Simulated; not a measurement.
Reaction (ligand exchange at the Si–O bond): `O[SiH2]OC(O)F` + `O[SiH](Cl)Cl` → `O[SiH2]O[SiH](Cl)Cl` + `OC(O)F`

Isolated molecules relaxed with PBE0-D4/def2-TZVP; ΔE leaves out vibrations. CBS: MP2 limit from def2 TZ/QZ plus the TZ coupled-cluster correction, frozen cores. This one scheme is used for every species. Functionals use def2-TZVPP. Each species was taken in one conformer, which may not be the lowest.

Is it downhill or uphill in electronic energy at CCSD(T)/CBS, and by how much? (Estimate.)

The calculation gave: Downhill: ΔE = -3.8 kcal/mol.

What do these levels give: ωB97X-V, ωB97M-V, r2SCAN, PBE0, HF/def2-TZVPP, MP2/def2-TZVPP, SCS-MP2/def2-TZVPP, CCSD/def2-TZVPP, CCSD(T)/def2-TZVPP, HF/def2-QZVPP, SCS-MP2/def2-QZVPP, HF/CBS(def2)? (Best estimate.)

The program gave: ωB97X-V -3.1, ωB97M-V -3.0, r2SCAN -2.7, PBE0 -3.0, HF/def2-TZVPP -4.8, MP2/def2-TZVPP -3.7, SCS-MP2/def2-TZVPP -3.9, CCSD/def2-TZVPP -4.0, CCSD(T)/def2-TZVPP -3.7, HF/def2-QZVPP -5.0, SCS-MP2/def2-QZVPP -4.0, HF/CBS(def2) -5.0 kcal/mol.

Largest T1 diagnostic among the species: 0.012.

In def2-TZVPP, CCSD(T) changes the Hartree–Fock value by +1.0 kcal/mol (the triples alone add +0.3 kcal/mol) and MP2 changes it by +1.1 kcal/mol. From PBE to PBE0 (25 % exact exchange), in def2-TZVPP and without D4, ΔE moves by −0.8 kcal/mol. The D4 term adds −0.9 kcal/mol with B3LYP and −0.6 kcal/mol with PBE0; it sums over pairs of atoms, weighted by their polarisabilities, and B3LYP, whose exchange is more repulsive, gets the larger term.

B3LYP here is the variant with VWN-RPA as its local correlation; programs differ in this.

Wall times of runs on species here (6 to 11 atoms): PBE0-D4/def2-TZVPP single point (4 runs), 2.1 to 8.5 s each on 2 to 4 threads, plus one NVIDIA H100 GPU for one of the runs; CCSD(T)/def2-QZVPP single point, 1.9 min on one NVIDIA H100 GPU, with 2 threads. They ran on AMD EPYC 7R13 or Arm Neoverse V1 (where recorded). Some hosts and some GPUs were shared, and the program was a development build.
